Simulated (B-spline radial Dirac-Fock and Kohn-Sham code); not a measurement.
Photoemission from Db⁵⁺ at 6350 eV, detector at θ = 54.7°, φ = 180°

System: the Db⁵⁺ ion, configuration 1s2 2s2 2p6 3s2 3p6 3d10 4s2 4p6 4d10 4f14 5s2 5p6 5d10 5f14 6s2 6p6 (predicted ground configuration). The computed values come from an atomic code on a B-spline grid: Dirac-Hartree-Slater photoionisation with a Latter tail; cross sections with all multipoles, angular parameters from the dipole term and its interference with E2. Thresholds are orbital energies of the model. For linearly polarised light dσ/dΩ = σ/(4π) [1 + β P₂(cos θ) + (δ + γ cos²θ) sin θ cos φ], with θ from the polarisation vector and φ the angle between the beam and the projection of the electron momentum on the plane normal to the polarisation. The dipole factor is 1 + βP₂ and the non-dipole term is the rest of the bracket. Open shells are filled statistically over j.

Input file task.json (cfg lists n, l and occupation; rrms is the nuclear radius in fm):

```json
{"items": [{
  "Z": 105,
  "q": 5,
  "cfg": [[1, 0, 2], [2, 0, 2], [2, 1, 6], [3, 0, 2], [3, 1, 6], [3, 2, 10], [4, 0, 2], [4, 1, 6], [4, 2, 10], [4, 3, 14], [5, 0, 2], [5, 1, 6], [5, 2, 10], [5, 3, 14], [6, 0, 2], [6, 1, 6]],
  "A": 268,
  "rrms": 5.9599,
  "do": "xps",
  "hv": [55.1, 80, 126.0, 150, 181.0, 200, 225.0, 231.0, 263.0, 339.0, 350.0, 394.0, 448.0, 953.0, 1330.0, 2100.0, 2160.0, 4000, 4020.0, 5000.0, 5100.0, 5414.7, 6350.0, 7890.0, 8320.0, 9251.7, 12000, 15000]
}]}
```

Launch: `python xray2_run.py task.json out`

```tsv
subshell	threshold (eV)	σ (kb)	β	γ	δ	dipole factor	non-dipole term	dσ/dΩ (kb/sr)
3p3/2	6230.0	47.6	0.28	0.01	0.280	1.000	-0.233	2.91
3d3/2	5546.4	78.2	0.62	-0.39	-0.047	1.001	+0.146	7.13
3d5/2	5209.4	102	0.95	-0.40	-0.016	1.001	+0.123	9.16
4s	2381.2	4.05	1.47	0.89	-0.006	1.001	-0.236	0.246
4p1/2	2174.5	5.15	1.60	0.32	-0.025	1.001	-0.067	0.383
4p3/2	1665.9	14.0	1.54	-0.02	0.002	1.001	+0.004	1.12
4d3/2	1338.4	14.8	1.35	0.11	0.064	1.001	-0.083	1.08
4d5/2	1250.5	19.4	1.38	0.26	0.052	1.001	-0.114	1.37
4f5/2	817.8	7.02	1.06	0.93	0.209	1.001	-0.425	0.322
4f7/2	792.5	8.46	1.01	0.98	0.211	1.001	-0.440	0.377
5s	619.4	1.30	1.53	0.60	-0.009	1.001	-0.156	0.0874
5p1/2	530.1	1.56	1.70	0.13	-0.024	1.001	-0.014	0.123
5p3/2	391.7	3.81	1.63	-0.05	0.005	1.001	+0.008	0.306
5d3/2	260.1	3.31	1.43	0.23	0.064	1.001	-0.113	0.234
5d5/2	239.7	4.27	1.41	0.37	0.052	1.001	-0.143	0.292
5f5/2	89.35	1.06	1.06	0.98	0.199	1.001	-0.429	0.0484
5f7/2	85.70	1.26	1.01	1.03	0.202	1.001	-0.444	0.0557
6s	145.5	0.293	1.54	0.54	-0.010	1.001	-0.138	0.0201
6p1/2	116.1	0.310	1.72	0.10	-0.024	1.002	-0.007	0.0245
6p3/2	90.66	0.669	1.64	-0.05	0.006	1.001	+0.008	0.0538
```
